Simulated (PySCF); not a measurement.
A GIAO shielding run with PySCF (density fitting, non-relativistic, gas phase) on Ge(vinyl)Me3 (C=[CH][Ge]([CH3])([CH3])[CH3], C5H12Ge):

```
$ OMP_NUM_THREADS=1 python probes_run.py task.json out

{"job": {"kind": "nmr", "xc": "B3LYP", "basis": {"default": "pcSseg-1", "Ge": "pcSseg-2"}, "pop": false}, "charge": 0, "multiplicity": 1}
Ge    -0.085443    -0.168697    -0.239477
C     -0.055396    -0.192801     1.713789
C      0.382776     0.823198     2.463428
H     -0.412515    -1.094656     2.228545
H      0.752977     1.756021     2.020286
H      0.395984     0.781408     3.558984
C      1.754740    -0.166230    -0.904488
H      1.772804    -0.135048    -2.004618
H      2.287868    -1.069559    -0.572829
H      2.297712     0.711985    -0.524208
C     -0.994290     1.452180    -0.851892
H     -0.987916     1.510546    -1.950753
H     -0.492287     2.347565    -0.455427
H     -2.038530     1.464205    -0.506333
C     -1.020138    -1.762328    -0.878690
H     -2.052288    -1.791148    -0.498022
H     -0.502982    -2.673665    -0.542293
H     -1.059416    -1.776046    -1.978273
```

Hardware: 1 thread of an Arm Neoverse N1, shared host.

**Question.** How large is the calculation?

**Answer.** 74 electrons, 208 basis functions and 1052 auxiliary functions.

**Question.** How long does it take, and how much memory does it need?

**Answer.** 45 s of wall time, with 11 SCF cycles and 4 response iterations; peak memory 1.1 GiB. Times on a shared host scatter by some tens of per cent.

**Question.** And these other runs on the same molecule and hardware: GIAO shielding at PBE/pcSseg-1 (pcSseg-2 on Ge); GIAO shielding at PBE0/pcSseg-1 (pcSseg-2 on Ge); spin–spin coupling at PBE/pcJ-1 (pcSseg-1 on Ge)?

**Answer.** PBE/pcSseg-1 (pcSseg-2 on Ge): 208 functions, 62 s; PBE0/pcSseg-1 (pcSseg-2 on Ge): 208 functions, 64 s; PBE/pcJ-1 (pcSseg-1 on Ge): 296 functions, 80 s.
